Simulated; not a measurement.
The hassium ion Hs14+, configuration [Xe] 4f14 5d10 5f(5/2: 6, 7/2: 7) 6s1 6p(1/2: 2, 3/2: 0) (not the ground configuration). Method: Dirac Kohn-Sham, relativistic LDA (MacDonald-Vosko exchange, VWN5 correlation), spin-unpolarised, spherical densities, finite nucleus; Fermi nuclear charge, rms radius 5.97 fm (estimated from 0.836 A^(1/3) + 0.57 fm); computed with a radial shooting solver on a logarithmic mesh with Libxc functionals.

Spin-orbit splittings of the eigenvalues, e(l+1/2) - e(l-1/2), with zeta = 2 splitting/(2l+1) and mean radii in bohr:

| shell | occ. | splitting (eV) | zeta (eV) | <r> j=l-1/2 | <r> j=l+1/2 |
|---|---|---|---|---|---|
| 2p | 6 | 8664 | 5776 | 0.03411 | 0.04671 |
| 3p | 6 | 2081 | 1387 | 0.1062 | 0.1286 |
| 3d | 10 | 375.0 | 150.0 | 0.1097 | 0.1160 |
| 4p | 6 | 585.1 | 390.1 | 0.2414 | 0.2829 |
| 4d | 10 | 98.92 | 39.57 | 0.2745 | 0.2858 |
| 4f | 14 | 28.80 | 8.228 | 0.2654 | 0.2707 |
| 5p | 6 | 164.5 | 109.7 | 0.4979 | 0.5803 |
| 5d | 10 | 24.28 | 9.714 | 0.6163 | 0.6411 |
| 5f | 13 | 5.078 | 1.451 | 0.7416 | 0.7555 |
| 6p | 2 | ? | ? | 1.021 | 1.169 |

Estimate the 6p splitting.

Answer. 41.00 eV (zeta = 27.33 eV).

The run behind this took 0.19 s (wall time) on one thread (processor not recorded).
